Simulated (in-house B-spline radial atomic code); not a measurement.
**RPA and G0W0 on PBE0: Mc3+**

Configuration [Rn] 5f14 6d10 7s2, mean-field start PBE0. Computed with an all-electron radial atomic-structure program (B-spline basis): all electrons, scalar-relativistic (spin-free one-electron X2C), finite nucleus, each spin shell either full or empty, empty states to l = 9 with an (l + 1/2)⁻⁴ tail; G0W0 by contour deformation at full frequency.

The configuration is carried over from the isoelectronic series.

Without the two-electron picture change, the correlation of inner shells comes somewhat too large for so heavy an element.

Command:
```bash
python run_gw.py task.json out
```
Settings (radii: box in bohr, nucleus in fm):
```
Z                        115
electrons                112
configuration            [Rn] 5f14 6d10 7s2
hamiltonian              x2c
method                   pbe0
lmax                     9
rms_radius               6.10357
spin_polarised           False
box_radius               14.14
intervals                67
ion_configuration        [Rn] 5f14 6d10 7s1
```

Cost of the run: 38 s on 1 thread of Arm Neoverse N1, on a shared host.

Energies (hartree):

```tsv
term	value
mean-field total	-50565.11231
Hartree-Fock functional on these orbitals	-50548.56470
direct second order	-12.435
second-order exchange	2.9711
SOSEX correction	2.8233
```

(1) What is the RPA correlation energy, and what remains with SOSEX?

Quasi-particle levels (eV):

| level | occupied | mean field | Σx - vxc | Σc | QP weight | G0W0 |
| --- | --- | --- | --- | --- | --- | --- |
| 7s | yes | -44.20 | -2.72 | ? | ? | ? |
| 6d | yes | -49.43 | -4.97 | -0.44 | 0.946 | -54.85 |
| 7p | no | -25.051 | 3.81 | -1.28 | 0.972 | -22.516 |

G0W0 = mean field + (Σx - vxc) + Σc, with Σc (partial-wave tail included) taken at the quasi-particle energy. Only the outer levels were computed. Levels of low weight are left out.

(2) Where does G0W0 put 7s?

(3) What does it cost to remove one electron (to [Rn] 5f14 6d10 7s1) by differences of total energies, each species on its own start (correlation terms add to the Hartree-Fock functional)?

Answers

(1) RPA gives -11.017 hartree (-2.68 eV per electron); RPA + SOSEX gives -8.1937, and the second-order doubles -9.4637 hartree (no singles). RPA lacks exchange-type terms and so overcorrelates at short range.

(2) At -48.85 eV, with Σc = -1.92 eV and a quasi-particle weight of 0.961.

(3) PBE0 48.03 eV, Hartree-Fock functional 46.37 eV, + RPA 48.70 eV, + RPA + SOSEX 48.24 eV, + second order 49.84 eV.
